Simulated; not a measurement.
System: H3BO3, charge 0, singlet. H3BO3 (boric acid, SMILES OB(O)O).
B3LYP-D3(BJ)/def2-TZVP local minimum from the program. This is the planar Cs conformer, with one O-H turned the other way round from the other two. The C3h conformer, with all three turned the same way, lies lower, so its atomisation energy is larger than the one worked out here:
```xyz
7

O     -1.1407    -0.7840    -0.0395
B     -0.0044    -0.0313    -0.0027
O     -0.1293     1.3373     0.1242
O      1.1817    -0.7111    -0.0965
H     -1.9354    -0.2472     0.0307
H      0.6886     1.8390     0.1470
H      1.9754    -0.1731    -0.0697
```

Total energies in hartree. Open shells are spin-unrestricted; no spin-orbit coupling. Cores are frozen in correlated methods. No relativity. For partners of very few electrons the exact lower level stands in for a higher one.

```tsv
species	HF/cc-pVTZ	CCSD(T)/cc-pVTZ	HF/cc-pVQZ	CCSD(T)/cc-pVQZ	CCSD(T)/cc-pVDZ	CCSDT(Q)/cc-pVDZ
1: H3BO3 (boric acid, SMILES OB(O)O)	-251.29344	-252.14966	-251.31385	-252.23139	-251.87753	-251.87977
2: O (triplet)	-74.81176	-74.97396	-74.81729	-74.99357	-74.90995	-74.91013
3: B (doublet)	-24.53207	-24.59810	-24.53297	-24.60084	-24.58941	-24.58977
4: H (doublet)	-0.49981	-0.49981	-0.49995	-0.49995	-0.49928	-0.49928
```

Q: Work out the atomisation energy (electronic, to ground-state atoms) in kcal/mol: take Hartree-Fock from cc-pVQZ, extrapolate the CCSD(T) correlation energy as X^-3 (X = 3, 4), and add CCSDT(Q) - CCSD(T) in cc-pVDZ. 1 hartree = 627.51 kcal/mol.

A: 
Species 1: correlation (64·(-0.91754) - 27·(-0.85622))/37 = -0.96229; step -0.00224; E1 = -251.31385 + (-0.96229) + (-0.00224) = -252.27838
Species 2: correlation (64·(-0.17628) - 27·(-0.16220))/37 = -0.18655; step -0.00018; E2 = -74.81729 + (-0.18655) + (-0.00018) = -75.00402
Species 3: correlation (64·(-0.06787) - 27·(-0.06603))/37 = -0.06921; step -0.00036; E3 = -24.53297 + (-0.06921) + (-0.00036) = -24.60254
Species 4: correlation (64·(0.00000) - 27·(0.00000))/37 = 0.00000; step +0.00000; E4 = -0.49995 + (0.00000) + (+0.00000) = -0.49995
-1·E1 +3·E2 +1·E3 +3·E4 = 1.16393 hartree = 730.4 kcal/mol.
